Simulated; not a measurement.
Reactions of C$_{2}$H$_{5}$BO$_{2}$ (`BC(=O)OC`).

Program: an electronic-structure code. Geometries: PBE0-D4/def2-TZVP. ΔE: electronic, gas phase. CCSD(T)/CBS adds triple-zeta CCSD(T) − MP2 to the extrapolated MP2 energy (def2 sets, frozen cores). This one scheme is used for every species. Double bonds are as drawn, so ΔE can hold a change between cis and trans. For Ge outer-core shells are correlated without core-valence functions, which leaves a few kJ/mol of doubt a bond. Scalar relativity is left out up to krypton. Each species was taken in one conformer, which may not be the lowest. Close contacts that the SMILES don't draw, and that count in the energies: O···B 1.73 Å in `BC(=O)CO`.

| reaction | CCSD(T)/CBS(def2) (eV) |
| --- | --- |
| `BC(=O)OC` + `O=CCO` → `BC(=O)CO` + `COC=O` | -0.02 |
| `BC(=O)OC` + `C[O][GeH2][CH3]` → `B[O][GeH2][CH3]` + `COC(C)=O` | ? |
| `BC(=O)OC` + `BC(C)(C)F` → `BC(B)(C)F` + `COC(C)=O` | -0.15 |
| `BC(=O)OC` + `C=CN[SiH3]` → `BN([SiH3])C=C` + `COC=O` | -1.41 |
| `BC(=O)OC` + H₂ → `COC=O` + BH₃ | -0.12 |
| `BC(=O)OC` + `CO[SiH](O)O` → `B[SiH](O)OC` + `COC(=O)O` | 1.63 |
| `BC(=O)OC` + `CO/C(C)=C\F` → `B/C(C)=C/F` + `COC(=O)OC` | ? |
| `BC(=O)OC` + `C[SiH2]N[SiH3]` → `BN([SiH3])[SiH2]C` + `COC=O` | ? |
| `BC(=O)OC` + H₂ → `BC=O` + CH₃OH | 0.43 |
| `BC(=O)OC` + `CSCF` → `BCSCF` + `COC=O` | -0.02 |

Task: Fill in the missing values. (An estimate is asked.)

Result: the program gave: `BC(=O)OC` + `C[O][GeH2][CH3]` → `B[O][GeH2][CH3]` + `COC(C)=O`: -2.35 eV; `BC(=O)OC` + `CO/C(C)=C\F` → `B/C(C)=C/F` + `COC(=O)OC`: -1.14 eV; `BC(=O)OC` + `C[SiH2]N[SiH3]` → `BN([SiH3])[SiH2]C` + `COC=O`: -1.32 eV.

Largest T1 diagnostic: 0.021, for `BC=O`.

Wall times of runs on species here (2 to 15 atoms): PBE0-D4/def2-TZVP relaxation (25 runs), 0.15 to 46 s each on 2 to 4 threads, plus one NVIDIA H100 GPU for 3 of the runs; PBE0-D4/def2-TZVP vibrational analysis (20 runs), 0.15 s to 3.2 min each on 2 to 4 threads, plus one NVIDIA H100 GPU for 3 of the runs. They ran on various AMD EPYC, Arm Neoverse and Intel Xeon processors (where recorded). Some hosts and some GPUs were shared with other jobs. The program was a development build.
